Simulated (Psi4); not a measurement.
The aim was a calculation of C3H7O2, charge -1, singlet, at a GFN2-xTB geometry (a state made from the parent by changing its charge) (a gas-phase anion, which may not be bound at this level) with HF/STO-3G (Psi4).

Input for Psi4:
```
memory 2 GB

molecule {
-1 1
C 
C  1 1.570747
O  2 1.305339 1 115.495569
C  2 1.579190 3 111.422817 1 -121.381194
O  4 1.431460 2 113.950509 3 -173.026504
H  1 1.089713 2 109.330548 3 -56.320401
H  1 1.089052 6 108.432857 2 -119.180615
H  1 1.089784 7 109.492489 6 119.550601
H  2 1.148834 3 114.278826 4 -117.328679
H  4 1.100040 5 109.793347 2 121.356758
H  4 1.098868 10 107.929515 5 -119.571159
H  5 0.963632 4 107.337045 11 58.308726
}

set basis stto-3g

energy('scf')
print_variables()
```

The log (banner, timings and long lists left out):

```
Traceback (most recent call last):
  File "psi4", line 375, in <module>
  File "<string>", line 32, in <module>
  File "site-packages/psi4/driver/driver.py", line 533, in energy
  File "site-packages/psi4/driver/procrouting/proc.py", line 2760, in run_scf
  File "site-packages/psi4/driver/procrouting/proc.py", line 1934, in scf_helper
  File "site-packages/psi4/driver/p4util/python_helpers.py", line 229, in _core_wavefunction_build
  File "site-packages/psi4/driver/p4util/python_helpers.py", line 169, in _pybuild_basis
  File "site-packages/psi4/driver/qcdb/libmintsbasisset.py", line 722, in pyconstruct
  File "site-packages/psi4/driver/qcdb/libmintsbasisset.py", line 976, in construct

psi4.driver.qcdb.exceptions.BasisSetNotFound: BasisSet::construct: Unable to find a basis set for atom 1 for key BASIS among:
  Shell Entries: ['C']
  Basis Sets: [('STTO-3G', 'STTO-3G', None)]
  File Path: tmprualcpeq, tmprualcpeq, basis
  Input Blocks:

Printing out the relevant lines from the Psithon --> Python processed input file:
    H  4 1.098868 10 107.929515 5 -119.571159
    H  5 0.963632 4 107.337045 11 58.308726
    """)
    core.IO.set_default_namespace("")
    core.set_global_option("BASIS", "stto-3g")
--> energy('scf')
    print_variables()

!----------------------------------------------------------------------------------!
!                                                                                  !
!  BasisSet::construct: Unable to find a basis set for atom 1 for key BASIS among: !
!   Shell Entries: ['C']                                                           !
!   Basis Sets: [('STTO-3G', 'STTO-3G', None)]                                     !
!   File Path: tmprualcpeq,      !
!     tmprualcpeq,               !
!     basis                                          !
!   Input Blocks:                                                                  !
!                                                                                  !
!----------------------------------------------------------------------------------!

QcdbException BasisSetNotFound: BasisSet::construct: Unable to find a basis set for atom 1 for key BASIS among:
  Shell Entries: ['C']
  Basis Sets: [('STTO-3G', 'STTO-3G', None)]
  File Path: tmprualcpeq, tmprualcpeq, basis
  Input Blocks:
```

Task: Diagnose this run.

Result: The basis name is misspelt as stto-3g. The program stops before any SCF cycle: `psi4.driver.qcdb.exceptions.BasisSetNotFound: BasisSet::construct: Unable to find a basis set for atom 1 for key BASIS among:`. Mend: type STO-3G.
```diff
-set basis stto-3g
+set basis sto-3g
```
The mended run converges to -263.70948 Eh.
